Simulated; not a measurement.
Two members of one family (Series SnH3X), computed with an electronic-structure code in the gas phase; def2 core potentials for Sn, no spin–orbit coupling. The two geometries come from different levels. Binding counts from free atoms in the multiplicity of their measured ground term, without zero-point energy. The structures are stationary points that may keep the symmetry of their start.

First: Sn(NMeEt)H3 (singlet, charge 0, r2SCAN-D4/def2-SVP geometry).

```xyz
16

Sn   -1.534    1.203   -0.870
N    -0.245   -0.368   -0.572
C    -0.747   -1.537    0.118
C     1.160   -0.082   -0.341
C     1.532    0.394    1.066
H    -0.113   -2.415   -0.115
H    -0.787   -1.455    1.228
H    -1.768   -1.777   -0.225
H     1.738   -1.000   -0.575
H     1.489    0.675   -1.077
H     2.617    0.572    1.149
H     1.016    1.337    1.316
H     1.259   -0.349    1.833
H    -2.023    2.003    0.580
H    -2.908    0.514   -1.628
H    -0.685    2.287   -1.887
```

```csv
level,HOMO (eV),LUMO (eV),gap (eV),binding per atom (eV)
PBE-D4/def2-SVP,-4.52,-0.48,4.04,3.61
r2SCANh-D4/def2-TZVP,-5.39,-0.14,5.25,3.52
PBE0-D4/def2-SVP,-5.85,0.33,6.18,3.57
PBE0-D4/def2-TZVP,-5.96,0.01,5.97,3.55
PBE0-D4/def2-TZVPD,-5.98,-0.12,5.87,3.55
```

Second: SnH3(nBu) (singlet, charge 0, PBE-D4/def2-SVP geometry).

Cartesian coordinates in Å:
```
Sn 2.582 1.241 -0.314
H 4.095 0.459 -0.006
H 2.615 1.919 -1.908
H 2.373 2.527 0.827
C 0.930 -0.174 -0.149
C -0.443 0.453 -0.417
C -1.616 -0.542 -0.353
C -1.853 -1.157 1.026
H 1.139 -0.997 -0.866
H 0.992 -0.613 0.869
H -0.630 1.276 0.311
H -0.443 0.935 -1.419
H -2.540 -0.018 -0.685
H -1.444 -1.350 -1.100
H -2.733 -1.832 1.023
H -0.985 -1.756 1.370
H -2.038 -0.373 1.791
```

Task: Estimate the same table for the second.

Result: 
| level | HOMO (eV) | LUMO (eV) | gap (eV) | binding per atom (eV) |
| --- | --- | --- | --- | --- |
| PBE-D4/def2-SVP | -6.57 | -0.14 | 6.42 | 3.73 |
| r2SCANh-D4/def2-TZVP | -7.24 | 0.19 | 7.43 | 3.66 |
| PBE0-D4/def2-SVP | -7.73 | 0.67 | 8.40 | 3.70 |
| PBE0-D4/def2-TZVP | -7.73 | 0.26 | 7.99 | 3.68 |
| PBE0-D4/def2-TZVPD | -7.74 | -0.01 | 7.73 | 3.68 |

Wall times: PBE-D4/def2-SVP single point (2 runs, 16 to 17 atoms), 1.7 to 2.9 s each; PBE0-D4/def2-SVP single point (2 runs, 16 to 17 atoms), 2.2 to 3.8 s each; PBE-D4/def2-SVP relaxation (17 atoms), 9.5 s; r2SCANh-D4/def2-TZVP single point (3 runs, 16 to 17 atoms), 6 to 19 s each; PBE0-D4/def2-TZVP single point (6 runs, 16 to 17 atoms), 4.7 to 19 s each; r2SCAN-D4/def2-SVP relaxation (16 atoms), 20 s; PBE0-D4/def2-TZVPD single point (4 runs, 16 to 17 atoms), 7.5 to 69 s each. They ran on 4 threads of Intel Xeon at 2.5 GHz or Intel Xeon at 2.7 GHz. Each time covers all that its run computed. The hosts were shared, and the program was a development build.
